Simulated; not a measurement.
Values are calculated unless marked as measured or tabulated.
Cf4+, 94 electrons, occupied as [Rn] 5f7 7p1 (not the ground configuration).

Code: a radial shooting solver on a logarithmic mesh with Libxc functionals. Model: non-relativistic Kohn-Sham, PBE, spin-polarised, spherical densities, point nucleus; open shells are filled with parallel spins first (spin-orbit coupling, left out, can overturn this in heavy ions); relativity is left out, which matters for an element this heavy.

Energy parts (hartree):
| part | energy |
|---|---|
| total | -29817.4375 |
| kinetic | 29811.9479 |
| electron-nucleus | -70554.7353 |
| Hartree | 11406.4616 |
| exchange-correlation | -481.1117 |

Orbitals (lengths in bohr, moments of r in powers of bohr; <r^-3> diverges for s and p1/2):
orbital	occ.	eigenvalue (hartree)	<1/r>	<r^-3>
1s up	1	-4211.636	97.44	-
1s down	1	-4211.636	97.44	-
2s up	1	-741.6242	23.17	-
2s down	1	-741.6198	23.17	-
2p up	3	-719.1525	23.22	34280
2p down	3	-719.1499	23.22	34280
3s up	1	-192.3451	9.175	-
3s down	1	-192.2903	9.176	-
3p up	3	-181.1982	9.144	7867
3p down	3	-181.1478	9.145	7869
3d up	5	-160.3685	9.103	1442
3d down	5	-160.3313	9.104	1442
4s up	1	-51.62153	4.210	-
4s down	1	-51.60111	4.210	-
4p up	3	-46.35888	4.137	2097
4p down	3	-46.33695	4.138	2097
4d up	5	-36.51598	3.997	356.2
4d down	5	-36.48948	3.997	356.1
4f up	7	-22.79082	3.784	95.13
4f down	7	-22.74870	3.784	95.11
5s up	1	-12.94928	1.998	-
5s down	1	-12.77402	2.005	-
5p up	3	-10.82050	1.912	531.2
5p down	3	-10.63940	1.919	535.9
5d up	5	-7.04274	1.722	77.37
5d down	5	-6.85199	1.728	78.05
6s up	1	-3.20509	0.8945	-
6s down	1	-3.09699	0.8775	-
5f up	7	-2.55068	1.322	12.93
6p up	3	-2.54541	0.8140	100.6
6p down	3	-2.45680	0.7967	94.67
5f down	0	-2.36541	1.311	12.77
7p up	1	-0.99957	0.3731	21.94

The highest occupied level is 7p up at -27.200 eV. The configuration is held as typed, so some empty levels lie below it. The electron density at the nucleus is 6.808e+05 e/bohr^3. The density falls to 0.001 e/bohr^3 at r = 4.32 bohr. Summed over all electrons, <r^2> = 57.54 bohr^2, which gives a Langevin (diamagnetic) susceptibility term of -45.6 x 10^-6 cm^3/mol.

Cost: the run behind this took 0.57 s of wall time on one thread (processor not recorded).
